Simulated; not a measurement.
Species: Ru+. Configuration: [Kr] 4d7.

Method: scalar-relativistic Kohn-Sham, BP86, spin-polarised, spherical densities, finite nucleus; open shells are filled with parallel spins first (spin-orbit coupling, left out, can overturn this in heavy ions); Fermi nuclear charge, rms radius 4.4809 fm; computed with a radial shooting solver on a logarithmic mesh with Libxc functionals.

Energy parts (eV):
part                       energy
total                 -123305.478
kinetic                127504.641
electron-nucleus      -297109.439
Hartree                 49951.696
exchange-correlation    -3652.376

Orbitals (lengths in bohr, moments of r in powers of bohr; r(90%) holds 90 % of the orbital's charge):
[
 {"orbital": "1s up", "occ.": "1", "eigenvalue (eV)": "-21948.71", "<r^4>": "5.907e-06", "r(90%)": "0.0599"},
 {"orbital": "1s down", "occ.": "1", "eigenvalue (eV)": "-21948.72", "<r^4>": "5.907e-06", "r(90%)": "0.0599"},
 {"orbital": "2s up", "occ.": "1", "eigenvalue (eV)": "-3162.138", "<r^4>": "0.001076", "r(90%)": "0.225"},
 {"orbital": "2s down", "occ.": "1", "eigenvalue (eV)": "-3161.753", "<r^4>": "0.001076", "r(90%)": "0.225"},
 {"orbital": "2p up", "occ.": "3", "eigenvalue (eV)": "-2832.882", "<r^4>": "0.0007705", "r(90%)": "0.207"},
 {"orbital": "2p down", "occ.": "3", "eigenvalue (eV)": "-2832.592", "<r^4>": "0.0007704", "r(90%)": "0.207"},
 {"orbital": "3s up", "occ.": "1", "eigenvalue (eV)": "-562.8989", "<r^4>": "0.05314", "r(90%)": "0.594"},
 {"orbital": "3s down", "occ.": "1", "eigenvalue (eV)": "-562.6996", "<r^4>": "0.05309", "r(90%)": "0.594"},
 {"orbital": "3p up", "occ.": "3", "eigenvalue (eV)": "-454.7205", "<r^4>": "0.05786", "r(90%)": "0.608"},
 {"orbital": "3p down", "occ.": "3", "eigenvalue (eV)": "-454.4946", "<r^4>": "0.05777", "r(90%)": "0.608"},
 {"orbital": "3d up", "occ.": "5", "eigenvalue (eV)": "-280.6528", "<r^4>": "0.05970", "r(90%)": "0.611"},
 {"orbital": "3d down", "occ.": "5", "eigenvalue (eV)": "-280.3017", "<r^4>": "0.05951", "r(90%)": "0.611"},
 {"orbital": "4s up", "occ.": "1", "eigenvalue (eV)": "-84.6203", "<r^4>": "2.113", "r(90%)": "1.49"},
 {"orbital": "4s down", "occ.": "1", "eigenvalue (eV)": "-82.8408", "<r^4>": "2.094", "r(90%)": "1.48"},
 {"orbital": "4p up", "occ.": "3", "eigenvalue (eV)": "-54.7366", "<r^4>": "3.430", "r(90%)": "1.68"},
 {"orbital": "4p down", "occ.": "3", "eigenvalue (eV)": "-52.8355", "<r^4>": "3.417", "r(90%)": "1.67"},
 {"orbital": "4d up", "occ.": "5", "eigenvalue (eV)": "-13.4440", "<r^4>": "21.29", "r(90%)": "2.62"},
 {"orbital": "4d down", "occ.": "2", "eigenvalue (eV)": "-11.5524", "<r^4>": "25.13", "r(90%)": "2.72"}
]

The highest occupied level is 4d down at -11.552 eV. Spin moment in Bohr magnetons: 3. The spin density at the nucleus is -2.164 e/bohr^3 (1s -0.029, 2s -0.715, 3s 0.342, 4s -1.763). For comparison, the ionisation energy in NIST's Atomic Spectra Database is 16.8 eV (semi-empirical). In exact Kohn-Sham theory the highest level is minus the ionisation energy, but local and semilocal functionals leave it too shallow, through self-interaction and a potential that decays too fast; potentials with the right tail come closer. Summed over all electrons, <r^2> = 37.54 bohr^2, which gives a Langevin (diamagnetic) susceptibility term of -29.7 x 10^-6 cm^3/mol. The electron density at the nucleus is 1.125e+05 e/bohr^3 (large components only).

The calculation behind this took 0.23 s (wall time) on one thread (processor not recorded).
